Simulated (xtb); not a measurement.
C2H5Se, charge -1, singlet, geometry from GFN2-xTB (a state made from the parent by changing its charge); GFN1-xTB (xtb 6.7.1).

The xtb input:
```
$ xtb coord --gfn 1 --chrg -1 --json

# file coord
$coord
     -3.8723213279      -0.8587919900       0.2798096308  c
     -1.2117791862      -1.8938870748       0.4141042461  c
      1.3480893835       0.7159682658      -0.1811985060  se
     -4.2182222968      -0.0381585026      -1.5743574418  h
     -5.2519329494      -2.3605390865       0.6197689984  h
     -4.1278348821       0.6175721351       1.6890946201  h
     -0.9117926095      -3.3534544070      -1.0139250311  h
     -0.8206530082      -2.6922669205       2.2766847951  h
$end
```

Problem. Predict the main parts of the log of this xtb run.

Solution. 
```
   ID    Z sym.   atoms
    1    6 c      1, 2
    2   34 se     3
    3    1 h      4-8

           -------------------------------------------------
          |                Calculation Setup                |
           -------------------------------------------------

           -------------------------------------------------
          |                 G F N 1 - x T B                 |
           -------------------------------------------------

          ...................................................
          :                      SETUP                      :
          :.................................................:
          :  # basis functions                  28          :
          :  # atomic orbitals                  27          :
          :  # shells                           17          :
          :  # electrons                        20          :
          :  # halogen bonds                     0          :
          :  max. iterations                   250          :
          :  Hamiltonian                  GFN1-xTB          :
          :  restarted?                      false          :
          :  GBSA solvation                  false          :
          :  PC potential                    false          :
          :  electronic temp.          300.0000000     K    :
          :  accuracy                    1.0000000          :
          :  -> integral cutoff          0.2500000E+02      :
          :  -> integral neglect         0.1000000E-07      :
          :  -> SCF convergence          0.1000000E-05 Eh   :
          :  -> wf. convergence          0.2000000E-04 e    :
          :  Broyden damping             0.4000000          :
          :  net charge                         -1          :
          :  unpaired electrons                  0          :
          ...................................................

 iter      E             dE          RMSdq      gap      omega  full diag
   1    -10.5065282 -0.105065E+02  0.732E+00    3.86       0.0  T
   2    -10.5194242 -0.128959E-01  0.445E+00    3.45       1.0  T
   3    -10.5200303 -0.606089E-03  0.620E-01    3.37       1.0  T
   4    -10.5207252 -0.694871E-03  0.546E-02    3.48       1.0  T
   5    -10.5207355 -0.103224E-04  0.170E-02    3.45       2.1  T
   6    -10.5207363 -0.807899E-06  0.336E-03    3.45      10.5  T
   7    -10.5207363 -0.276305E-07  0.768E-04    3.44      46.0  T
   8    -10.5207363 -0.209250E-08  0.460E-05    3.44     768.5  T
   9    -10.5207363 -0.304112E-11  0.168E-05    3.44    2108.2  T

   *** convergence criteria satisfied after 9 iterations ***

         :::::::::::::::::::::::::::::::::::::::::::::::::::::
         ::                     SUMMARY                     ::
         :::::::::::::::::::::::::::::::::::::::::::::::::::::
         :: total energy             -10.422346635769 Eh    ::
         :: gradient norm              0.022606810924 Eh/a0 ::
         :: HOMO-LUMO gap              3.444897091896 eV    ::
         ::.................................................::
         :: SCC energy               -10.520736317448 Eh    ::
         :: -> electrostatic           0.142046196451 Eh    ::
         :: repulsion energy           0.100524498317 Eh    ::
         :: dispersion energy         -0.002134816639 Eh    ::
         :: halogen bond corr.         0.000000000000 Eh    ::
         :: add. restraining           0.000000000000 Eh    ::
         :: total charge              -1.000000000000 e     ::
         :::::::::::::::::::::::::::::::::::::::::::::::::::::

           -------------------------------------------------
          |                Property Printout                |
           -------------------------------------------------

    * Orbital Energies and Occupations

         #    Occupation            Energy/Eh            Energy/eV
      -------------------------------------------------------------
         1        2.0000           -0.4838334             -13.1658
         2        2.0000           -0.4322033             -11.7609
         3        2.0000           -0.3746198             -10.1939
         4        2.0000           -0.3309637              -9.0060
         5        2.0000           -0.3259896              -8.8706
         6        2.0000           -0.2740614              -7.4576
         7        2.0000           -0.2622368              -7.1358
         8        2.0000           -0.1767318              -4.8091
         9        2.0000           -0.0616093              -1.6765
        10        2.0000           -0.0590990              -1.6082 (HOMO)
        11                          0.0674986               1.8367 (LUMO)
        12                          0.0997420               2.7141
        13                          0.1248204               3.3965
        14                          0.1292408               3.5168
        15                          0.1517544               4.1294
        16                          0.1702276               4.6321
        17                          0.2918905               7.9427
        18                          0.3009021               8.1880
        19                          0.3064844               8.3399
        20                          0.3165443               8.6136
        21                          0.3935725              10.7097
       ...                                ...                  ...
        27                          0.6579024              17.9024
      -------------------------------------------------------------
                  HL-Gap            0.1265976 Eh            3.4449 eV
             Fermi-level            0.0041998 Eh            0.1143 eV

  Mulliken/CM5 charges         n(s)   n(p)   n(d)
     1c    -0.07288 -0.22330   1.001  3.072  0.000
     2c    -0.05774 -0.16760   1.032  3.026  0.000
     3se   -0.64307 -0.64793   1.961  4.728 -0.047
     4h    -0.02843  0.02399   1.028  0.000  0.000
     5h    -0.04538  0.00548   1.045  0.000  0.000
     6h    -0.02843  0.02399   1.028  0.000  0.000
     7h    -0.06204 -0.00732   1.062  0.000  0.000
     8h    -0.06204 -0.00732   1.062  0.000  0.000

Wiberg/Mayer (AO) data.
largest (>0.10) Wiberg bond orders for each atom

 ---------------------------------------------------------------------------
     #   Z sym  total        # sym  WBO       # sym  WBO       # sym  WBO
 ---------------------------------------------------------------------------
     1   6 c    3.986 --     2 c    1.020     4 h    0.987     6 h    0.987
                             5 h    0.984
     2   6 c    3.946 --     1 c    1.020     8 h    0.998     7 h    0.998
                             3 se   0.920
     3  34 se   1.082 --     2 c    0.920
     4   1 h    1.055 --     1 c    0.987
     5   1 h    1.019 --     1 c    0.984
     6   1 h    1.055 --     1 c    0.987
     7   1 h    1.041 --     2 c    0.998
     8   1 h    1.041 --     2 c    0.998
 ---------------------------------------------------------------------------

Topologies differ in total number of bonds
Writing topology from bond orders to xtbtopo.mol

 dipole moment from electron density (au)
     X       Y       Z
  -0.4590  -0.2140   0.0557  total (Debye):    1.295

           -------------------------------------------------
          | TOTAL ENERGY              -10.422346635769 Eh   |
          | GRADIENT NORM               0.022606810924 Eh/α |
          | HOMO-LUMO GAP               3.444897091896 eV   |
           -------------------------------------------------

normal termination of xtb
```
